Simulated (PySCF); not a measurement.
**How good is the calculation?**

Numbering as in the mapped SMILES `[CH3:1][O:2][c:3]1[cH:4][cH:5][c:6]([CH:7]=[O:8])[cH:9][cH:10]1`. Hydrogens are named by the atom that carries them.

What is known from experiment: δ $^{17}$O O8 542.0; O2 68.0 ppm (measured; liquid, neat, 295 K; 17O NMR survey of organic solvents and oxofluorinated compounds, PMC5915748).

[PySCF: shieldings: GIAO PBE0/pcSseg-1; PBE0-D3(BJ)/def2-SVP structure; a single conformation; no solvent; one averaged value for each set of equivalent atoms; non-relativistic Hamiltonian]

Question: How close does the calculation come?

Answer: 
Reference values: measured (liquid, neat, 295 K; 17O NMR survey of organic solvents and oxofluorinated compounds, PMC5915748).
| atoms | quantity | reference | computed | computed, scaled |
| --- | --- | --- | --- | --- |
| O8 | δ $^{17}$O vs D2O (external) | 542.0 | – | 537.7 |
| O2 | δ $^{17}$O vs D2O (external) | 68.0 | – | 70.4 |

Computed shifts are σ(ref) − σ with the named reference compound (TMS for H and C) calculated as an isolated molecule at the same level. The measured values may be among those fitted. Shieldings were converted by a linear fit to measured shifts: $^{17}$O (scatter 13.5 ppm rms, 14.3 ppm with the 1 outlier that the fit left out vs liquid water, solution or neat liquid). Occasional misses reach two or three times the rms, and more in compound classes unlike the fitted ones.

The PBE0/pcSseg-1 NMR shielding run behind this (18 atoms in its input) took 53 s of wall time on one thread (processor not recorded).
